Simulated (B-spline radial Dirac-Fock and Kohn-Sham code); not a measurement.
# Form factor and incoherent scattering function of Cm⁷⁶⁺

System: curium as Cm⁷⁶⁺ in the configuration [Ar] 3d2.

Input file task.json (cfg lists n, l and occupation; rrms is the nuclear radius in fm):

```json
{"items": [{
  "Z": 96,
  "q": 76,
  "cfg": [[1, 0, 2], [2, 0, 2], [2, 1, 6], [3, 0, 2], [3, 1, 6], [3, 2, 2]],
  "A": 247,
  "rrms": 5.8153,
  "do": ["scatter"],
  "s": [0.0, 0.07, 0.09, 0.11, 0.13, 0.16, 0.2, 0.24, 0.3, 0.36, 0.44, 0.54, 0.66, 0.8, 0.98, 1.19, 1.45, 1.77, 2.16, 2.64, 3.22, 3.93, 4.8],
  "pz": [0, 0.1, 0.2, 0.3, 0.4, 0.5, 0.6, 0.8, 1.0, 1.2, 1.4, 1.6, 1.8, 2.0, 2.5, 3.0, 4.0, 5.0, 7.0, 10.0, 15.0, 20.0, 30.0, 40.0, 60.0, 100.0],
  "hv_scatter": [1000, 2000, 5000, 17479.3, 20000, 50000, 100000, 500000]
}]}
```

Run with: `python xray_run.py task.json out`

Level of theory: relativistic Hartree-Fock (Dirac-Fock) wave functions, averaged over the configuration; a radial atomic solver. f₀ is the Fourier transform of the spherical electron density, S the Waller-Hartree incoherent function, and s = sin θ/λ. The electron scattering factor follows from the Mott-Bethe formula f_e = 0.023934 Å⁻¹·(Z − f₀)/s².

```
s (Å⁻¹)      f₀       S  f_e (Å)
      0  20.000   0.000        –
   0.07  19.992   0.008  371.261
   0.09  19.987   0.014  224.605
   0.11  19.980   0.021  150.369
   0.13  19.972   0.029  107.672
   0.16  19.958   0.044   71.093
    0.2  19.934   0.068   45.514
   0.24  19.905   0.098   31.619
    0.3  19.852   0.153   20.250
   0.36  19.788   0.219   14.075
   0.44  19.685   0.326    9.435
   0.54  19.528   0.486    6.277
   0.66  19.301   0.716    4.214
    0.8  18.986   1.033    2.880
   0.98  18.508   1.505    1.931
   1.19  17.859   2.131    1.321
   1.45  16.949   2.984    0.900
   1.77  15.718   4.094    0.613
   2.16  14.149   5.450    0.420
   2.64  12.268   7.018    0.288
   3.22  10.266   8.679    0.198
   3.93   8.379  10.344    0.136
    4.8   6.863  11.911    0.093
```

f₀ starts at the number of electrons, 20, and has fallen to half at s ≈ 3.32 Å⁻¹. The sum of ⟨r²⟩ over the electrons is 0.2237 bohr². For an ion f_e diverges as s goes to zero, because of the net charge.

Values without a named source are computed, but for edge energies of neutral atoms, which are taken from tables.
